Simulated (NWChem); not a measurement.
Isomers of C$_{2}$H$_{3}$ClO$_{2}$Si, each optimised at PBE0/def2-SVP with NWChem, gas phase unless a solvent is named. Flexible species stand in one conformer each, which need not be the lowest.  Relative energies count from the lowest isomer at each level and are electronic, without zero-point energy, on those geometries.

A: O1C[Si@H](C1=O)Cl
B: Cl[SiH]1OC=CO1
C: O=C1C[Si@@H](Cl)O1

Task: Rank them by relative energy, TPSSh/def2-TZVP (kcal/mol), lowest first.

Result: B (0.0), C (6.7), A (44.9)
